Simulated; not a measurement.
The numbers below are computed, except where a source is named.
How relativity changes the ionisation of the americium ion Am3+ ([Rn] 5f6) to Am4+ ([Rn] 5f5). Spin-unpolarised spherical Kohn-Sham, LDA (Slater exchange, Perdew-Wang correlation), point nucleus unless stated (finite: rms radius 5.9048 fm), a radial shooting solver on a logarithmic mesh with Libxc functionals. A level marked "c x" has the speed of light scaled by that factor and shares open shells by 2j + 1; other Dirac levels either fill j = l - 1/2 first or share by 2j + 1.

level,E(Am3+) (hartree),E(Am4+) (hartree),IE (eV),HOMO,<r> HOMO (bohr)
non-rel.,-27687.9984,-27686.3617,44.538,5f,1.143
scalar-rel.,-30373.9552,-30372.5852,37.281,5f,1.243
"scalar-rel., finite nucleus",-30349.7256,-30348.3550,37.295,5f,1.243
"Dirac, 2j+1 shares",-30504.2744,-30502.9166,36.949,5f7/2,1.263
"Dirac, low j first",-30504.4350,-30503.0616,37.372,5f5/2,1.237
"Dirac, 2j+1 shares, finite nucleus",-30479.5054,-30478.1470,36.965,5f7/2,1.263
"Dirac, c x 1.25",-29293.7019,-29292.2440,39.672,5f7/2,1.213
"Dirac, c x 2",-28253.8642,-28252.2973,42.638,5f7/2,1.168
"Dirac, c x 100",-27688.2121,-27686.5754,44.537,5f7/2,1.144

NIST Atomic Spectra Database: 36.8 eV (semi-empirical). The relativistic part of the total energy of Am3+ is -2792 hartree (Dirac, 2j+1 shares, finite nucleus), 10 % of the non-relativistic value. Spin polarisation and multiplet splitting of open shells are left out at every level.

Beside tabulated values, note that relativity, absent from the non-relativistic runs, is large for the heavy elements, and spin-unpolarised runs miss the spin-polarisation part of the exchange energy of open shells, and scalar-relativistic runs lack spin-orbit coupling.

Timing: 18 timed runs behind this took 0.13 to 0.21 s of wall time each (median 0.2 s), on one thread of Arm Neoverse V2. The hosts were shared, so the times are rough.
